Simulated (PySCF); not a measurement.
## C₄H₉NO₂Si: full NMR table

- Formula: C4H9NO2Si
- SMILES: C/C(C=O)=N/CO[SiH3]
- Point group of the computed structure: C1
- Degrees of unsaturation: 2
- Carbon signals: 4
- Proton signals: 4

Bonds (- single, = double, # triple, : aromatic): C1-C2, C2-C3, C3=O4, C2=N5, N5-C6, C6-O7, O7-Si8. C1 carries H9, H10, H11; C3 carries H12; C6 carries H13, H14; Si8 carries H15, H16, H17. Stereochemistry as in C/C(C=O)=N/CO[SiH3].

Relativity neglected, equivalent nuclei averaged, one computed conformer, in vacuum. Coordinates at the GFN2-xTB level; PBE0/pcSseg-1 with gauge-including orbitals; PySCF 2.14.0 with density-fitted response routines.

Shifts are taken against calculated references (same method and geometry level): $^{1}$H and $^{13}$C and $^{29}$Si vs TMS; $^{15}$N against NH3; $^{17}$O vs H2O.

| carbon | δC, type | δH (multiplicity) | HMBC from (2–3 bonds) | span of the C tensor (ppm) |
| --- | --- | --- | --- | --- |
| C1 | 23.2, CH3 | 2.13 (s) | H12 | 42 |
| C2 | 171.4, C | – | H12, H13/H14, H9/H10/H11 | 193 |
| C3 | 202.9, CH | 10.43 (s) | H9/H10/H11 | 210 |
| C6 | 85.0, CH2 | 5.58 (s) | H15/H16/H17 | 55 |

Other nuclei:
```json
{"atoms": "H15/H16/H17", "nucleus": "$^{1}$H", "environment": "hydrogen on a silicon bonded to O", "δ (ppm)": "4.84", "σ (ppm)": "26.87"}
{"atoms": "Si8", "nucleus": "$^{29}$Si", "environment": "silicon bonded to O, 3 H", "δ (ppm)": "-42.1", "σ (ppm)": "391.3"}
{"atoms": "N5", "nucleus": "$^{15}$N", "environment": "imine nitrogen", "δ (ppm)": "353.5", "σ (ppm)": "-85.8"}
{"atoms": "O4", "nucleus": "$^{17}$O", "environment": "aldehyde oxygen", "δ (ppm)": "635.4", "σ (ppm)": "-299.3"}
{"atoms": "O7", "nucleus": "$^{17}$O", "environment": "oxygen bonded to C, Si", "δ (ppm)": "62.6", "σ (ppm)": "273.5"}
```

- Carbon types of the structure: 1 × C, 1 × CH, 1 × CH2, 1 × CH3, leaving 3 H on heteroatoms.
- δC 202.9: aldehyde carbonyl carbon; the double bond to the heteroatom, with no lone-pair donor beside it, deshields it most.
- δC 171.4: C=N carbon.
- δC 85.0: sp3 CH2 bonded to N and O; 2 electronegative neighbours deshield it.
- δC 23.2: methyl carbon; aliphatic region, no heteroatom directly attached.
- δH 10.43: hydrogen on an aldehyde carbonyl carbon; the formyl region, downfield of aromatic protons.

Shifts are as computed. Against solution values, carbons near 30 ppm lie about +3 ppm off and those near 130 ppm about +5 ppm. Of 1309 compounds with measured shifts, 239 miss one by over three times the rms of a fit or turn the order of signals round; such compounds aren't used in these exercises. Unscaled 17O shifts of doubly bonded oxygen tend to come out too high, by tens of ppm or more. Experimental scales use liquid or dissolved standards, which lie at an offset from isolated NH3 (liquid NH3: subtract about 20 ppm) and H2O (liquid H2O: subtract about 36 ppm). Unscaled 15N shifts of sp2 nitrogen come out 20 to 40 ppm too high even then. No couplings were computed; multiplicities are counted from neighbouring protons, with m where these are inequivalent, close in shift, in a saturated or five-membered ring or joined by F or P, and br s for small geminal =CH2 splittings.

Cost: the PBE0/pcSseg-1 NMR shielding run behind this (17 atoms in its input) took 56 s of wall time on one thread of Arm Neoverse N1, with a peak memory of 0.84 GiB. The host was shared, so the time is rough.
